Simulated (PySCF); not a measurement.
Radon: highly charged ions in a basis for the neutral atom

Rn²⁴⁺ [Kr] 4d10 4f14 5s2, Rn²⁵⁺ [Kr] 4d10 4f14 5s1. Computed with PySCF 2.14 in cc-pVDZ-PP with ECP60MDF, with scalar relativity through the core potential. No spin-orbit coupling, so a gap to NIST mixes the basis error with missing relativistic terms.

Changed run: basis of the neutral atom used for a highly charged ion. This setting is unsound on purpose.

```
species  method  sound run (hartree)  changed run (hartree)  converged
  Rn²⁴⁺     UHF              not run              -55.30296        yes
  Rn²⁴⁺  r2SCAN              not run              -55.42123        yes
  Rn²⁴⁺   B3LYP              not run              -55.42354        yes
  Rn²⁵⁺     UHF              not run              -28.24855        yes
  Rn²⁵⁺  r2SCAN              not run              -28.28800        yes
  Rn²⁵⁺   B3LYP              not run              -28.29777        yes
```

Ionisation energy of Rn²⁴⁺:

```csv
method,changed run (eV),NIST (eV)
UHF,736.19,760 ± 40
r2SCAN,738.33,760 ± 40
B3LYP,738.13,760 ± 40
```

The contracted functions were made for the neutral atom and can be too rigid for a highly charged ion.

Time and hardware: 14 of the runs behind this (PySCF) took 0.04 to 0.75 s of wall time each (median 0.23 s), on one thread of AMD EPYC 7R43. The hosts were shared with other jobs. Work shared with other runs, such as the integrals, isn't counted.
